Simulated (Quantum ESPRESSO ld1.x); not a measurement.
Results of a calculation; reference values are marked as such.
Species: the neptunium ion Np+. Configuration: [Rn] 5f4 6d1 7s1. Level of theory: Dirac Kohn-Sham, Slater X-alpha with alpha = 1, spin-unpolarised, spherical densities, point nucleus; open shells fill j = l - 1/2 first (ld1.x of Quantum ESPRESSO 7.5).

Unscreened Slater integrals over Kohn-Sham orbitals (cm^-1). Large and small components are both included. Empty in this configuration: 5f7/2.

integral,value
"F0(6d3/2,6d3/2)",75984
"F2(6d3/2,6d3/2)",40127
"F0(6d3/2,7s1/2)",63045
"G2(6d3/2,7s1/2)",22463
"F0(6d3/2,5f5/2)",93540
"F2(6d3/2,5f5/2)",31689
"G1(6d3/2,5f5/2)",19007
"G3(6d3/2,5f5/2)",14141
"F0(6d3/2,6p3/2)",87883
"F2(6d3/2,6p3/2)",42719
"G1(6d3/2,6p3/2)",48784
"G3(6d3/2,6p3/2)",30432
"F0(6d3/2,5f7/2)",93155
"F2(6d3/2,5f7/2)",32279
"G3(6d3/2,5f7/2)",14908
"G5(6d3/2,5f7/2)",11154
"F0(7s1/2,7s1/2)",56486
"F0(7s1/2,5f5/2)",70940
"G3(7s1/2,5f5/2)",4566.5
"F0(7s1/2,6p3/2)",68221
"G1(7s1/2,6p3/2)",8351.2
"F0(7s1/2,5f7/2)",70758
"G3(7s1/2,5f7/2)",4814.6
"F0(5f5/2,5f5/2)",156470
"F2(5f5/2,5f5/2)",77405
"F4(5f5/2,5f5/2)",50330
"F0(5f5/2,6p3/2)",124140
"F2(5f5/2,6p3/2)",54704
"G2(5f5/2,6p3/2)",35709
"G4(5f5/2,6p3/2)",26429
"F0(5f5/2,5f7/2)",154490
"F2(5f5/2,5f7/2)",76324
"F4(5f5/2,5f7/2)",49586
"G2(5f5/2,5f7/2)",76235
"G4(5f5/2,5f7/2)",49540
"G6(5f5/2,5f7/2)",36271
"F0(6p3/2,6p3/2)",109910
"F2(6p3/2,6p3/2)",60100
"F0(6p3/2,5f7/2)",123250
"F2(6p3/2,5f7/2)",55044
"G2(6p3/2,5f7/2)",36928
"G4(6p3/2,5f7/2)",27172
"F0(5f7/2,5f7/2)",152590
"F2(5f7/2,5f7/2)",75327
"F4(5f7/2,5f7/2)",48912
"F6(5f7/2,5f7/2)",35798

Time and hardware: the run behind this needed 1.1 s of wall time on one thread of Intel Xeon at 2.6 GHz. The host was shared with other jobs.
